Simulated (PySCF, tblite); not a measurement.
Isomers of C6H8Ge. Computed values, GFN2-xTB/tblite, gas phase, harmonic and unscaled. This tight-binding method is rough: wavenumbers can miss measured ones by several per cent, in bad cases by 10 to 20. Modes of hydrogen on germanium can be 10 to 20 % off. One conformer each.

Electronic energies: PBE0-D3(BJ)/def2-SVP at its own geometries (PySCF, gas phase).

```tsv
SMILES	electronic energy, lowest = 0 (kJ/mol)
C#CC1=C[CH2][GeH2][CH2]1	33.0
C#[C][GeH]1[CH2]C=C[CH2]1	27.5
C#[C][Ge@H]([CH3])[C]#CC	140.2
C=[CH][GeH]1[CH]=CC=[CH]1	0.0
```

Question: How do GFN2-xTB zero-point energies change the relative energies?

Answer: 
```tsv
SMILES	ZPE (kJ/mol)	of it from modes above 1550 cm⁻¹	electronic (kJ/mol)	with ZPE, lowest = 0 (kJ/mol)	lowest mode (cm⁻¹)	rings
C=[CH][GeH]1[CH]=CC=[CH]1	290.8	159.3	0.0	0.0	34	1
C#[C][GeH]1[CH2]C=C[CH2]1	290.3	162.0	27.5	27.0	39	1
C#CC1=C[CH2][GeH2][CH2]1	284.1	156.4	33.0	26.4	35	1
C#[C][Ge@H]([CH3])[C]#CC	282.0	166.5	140.2	131.4	38	0
```

The zero-point energies span 8.8 kJ/mol, from `C#[C][Ge@H]([CH3])[C]#CC` to `C=[CH][GeH]1[CH]=CC=[CH]1`. The lowest isomer stays, but the order above it changes.

Question: And how do the electronic energies of GFN2-xTB itself compare?

Answer: `C=[CH][GeH]1[CH]=CC=[CH]1` 43.6; `C#[C][GeH]1[CH2]C=C[CH2]1` 39.0; `C#CC1=C[CH2][GeH2][CH2]1` 0.0; `C#[C][Ge@H]([CH3])[C]#CC` 123.5 kJ/mol, lowest = 0. Against the energies above, taken from the same isomer `C=[CH][GeH]1[CH]=CC=[CH]1`, the largest difference is 76.6 kJ/mol. The two levels were optimised apart and needn't hold the same conformer.

Question: What do entropy and thermal enthalpy add at 298.15 K and 1 bar (rigid rotor, harmonic oscillator, one conformer each)?

Answer: 
```tsv
SMILES	point group	symmetry number	S (J/(mol K))	H − H(0) (kJ/mol)	ZPE + H − H(0) − TS (kJ/mol)
C=[CH][GeH]1[CH]=CC=[CH]1	C1	1	384.8	24.63	200.7
C#[C][GeH]1[CH2]C=C[CH2]1	Cs	1	385.4	25.10	200.5
C#CC1=C[CH2][GeH2][CH2]1	Cs	1	380.6	24.53	195.2
C#[C][Ge@H]([CH3])[C]#CC	C1	1	440.4	31.58	182.3
```

Wall time of the runs with 15 atoms in the input: PBE0-D3(BJ)/def2-SVP geometry optimisation in PySCF (4 runs), 84 s to 4.5 min each. They ran on one thread of various Arm Neoverse and Intel Xeon processors. Each time covers all that its run computed. The hosts were shared with other jobs, which can slow a run.
